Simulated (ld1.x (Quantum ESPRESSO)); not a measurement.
## francium (Fr): PAW pseudisation with PBEsol, scalar-relativistic reference atom.

```
Element                 : Fr (Z = 87)
Generator               : ld1.x (Quantum ESPRESSO) 7.5
Type                    : PAW
Functional              : PBEsol
Relativity              : scalar-relativistic
Frozen core             : [Xe] 4f14 5d10
Valence charge          : 9
Reference configuration : 6s2 6p6 7s1 7p0
Partial waves           : 6s (bound): rcut 2.55, rcutus 3.30 bohr; 7s (bound): rcut 2.55, rcutus 3.30 bohr; 6p (bound): rcut 2.95, rcutus 3.30 bohr; 7p (bound, empty): rcut 2.95, rcutus 3.30 bohr; 6d channel at 0.1 Ry: rcut 2.35, rcutus 2.95 bohr; 6d channel at 2.5 Ry: rcut 2.35, rcutus 2.95 bohr
Local potential         : all-electron potential smoothed inside 2.50 bohr (lloc = -2)
Core correction         : Bessel-smoothed model core, default radius (core density twice the valence density)
Augmentation charge     : PSQ, inside the norm-conserving radii
```

Poles of the logarithmic derivatives, all-electron (AE) and pseudo (PS). s: poles at -2.0, 2.0 (AE) and -2.0, 1.7, 4.3 (PS) Ry. p: poles at -0.7, 3.3 (AE) and -0.7, 3.6 (PS) Ry. d: poles at 1.0 (AE) and 1.0 (PS) Ry. Test radius 3.59 bohr.

- Cutoffs needed: 8 Ry and 12 Ry (the cutoffs (Ry, on a coarse ladder) from which the occupation-weighted sum of valence levels, in a spherical-Bessel basis at the reference potential, stays within 10 and 1 mRy of its value at 400 Ry)
- Ghost test: no extra level below or beside the all-electron valence levels (s, p, d, f tested) (spherical-Bessel basis up to 400 Ry, 20 bohr box)
- Configuration tests: test run stopped at test 3 of 5 (negative rho)
- Lowest eigenvalue of the overlap operator: 0.06 (p channel)
- Density cutoff estimated by the generator: 75 Ry

Timing: the calculation behind this took 3.4 s of wall time on one thread (processor not recorded).
